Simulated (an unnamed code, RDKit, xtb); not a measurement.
System: tetrachlorogermane, GeCl₄, net charge 0, singlet state. SMILES: [Cl][Ge]([Cl])([Cl])[Cl]

Atoms: Cl1, Ge2, Cl3, Cl4, Cl5. Bonds: Cl1-Ge2, Ge2-Cl3, Ge2-Cl4, Ge2-Cl5.

Optimised bond lengths (Å) and angles (degrees) at several levels: UFF with RDKit; GFN1-xTB with xtb; B3LYP-D3(BJ)/def2-TZVP with the unnamed code.

```
coordinate     UFF  GFN1-xTB  B3LYP-D3(BJ)/def2-TZVP
-----------  -----  --------  ----------------------
Cl1-Ge2      2.165     2.110                   2.134
Ge2-Cl3      2.165     2.110                   2.134
Cl1-Ge2-Cl3  109.5     109.5                   109.5
```
